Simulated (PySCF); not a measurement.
1,1-difluoropropan-2-one (C₃H₄F₂O), SMILES FC(C(C)=O)F. Atoms are numbered in the order given.

```xyz
10

C      1.7207     0.1838    -0.1252
C      0.4357     0.2152     0.6578
O      0.3413     0.4890     1.8292
C     -0.8333    -0.1363    -0.1395
F     -0.9633     0.7302    -1.1783
F     -0.7053    -1.3875    -0.6541
H      2.5644     0.4399     0.5273
H      1.8601    -0.8178    -0.5622
H      1.6546     0.8923    -0.9663
H     -1.7297    -0.0872     0.5004
```

The structure is a stationary point at B3LYP-D3(BJ)/def2-SVP. The values are those of a single conformer.

Level of theory: ωB97X/def2-TZVP (PySCF).

ESP charges are fitted to the potential on shells at 1.4 to 2.0 van der Waals radii. Atomic charges (e):

```csv
atom,IAO,ESP fit,Mulliken,Löwdin,meta-Löwdin
C1,-0.48,-0.49,-0.39,-0.26,-0.39
C2,0.38,0.56,0.22,-0.34,0.38
O3,-0.39,-0.46,-0.30,0.16,-0.39
C4,0.42,0.15,0.30,-0.42,0.43
F5,-0.30,-0.18,-0.20,0.15,-0.29
F6,-0.30,-0.18,-0.20,0.15,-0.29
H7,0.17,0.16,0.15,0.14,0.14
H8,0.17,0.15,0.15,0.15,0.14
H9,0.17,0.15,0.15,0.15,0.14
H10,0.16,0.12,0.10,0.13,0.13
```

Give the Mayer and Wiberg (Löwdin basis) orders of the bonds. (Estimate from the structure and the level; the computed values follow.)


```json
[
 {"bond": "C1–C2", "Mayer": "0.96", "Wiberg": "1.26"},
 {"bond": "C2–O3", "Mayer": "2.10", "Wiberg": "2.70"},
 {"bond": "C2–C4", "Mayer": "0.91", "Wiberg": "1.09"},
 {"bond": "C4–F5", "Mayer": "1.06", "Wiberg": "1.72"},
 {"bond": "C4–F6", "Mayer": "1.06", "Wiberg": "1.72"},
 {"bond": "C1–H7", "Mayer": "0.98", "Wiberg": "0.89"},
 {"bond": "C1–H8", "Mayer": "0.95", "Wiberg": "0.88"},
 {"bond": "C1–H9", "Mayer": "0.95", "Wiberg": "0.88"},
 {"bond": "C4–H10", "Mayer": "0.98", "Wiberg": "0.87"}
]
```
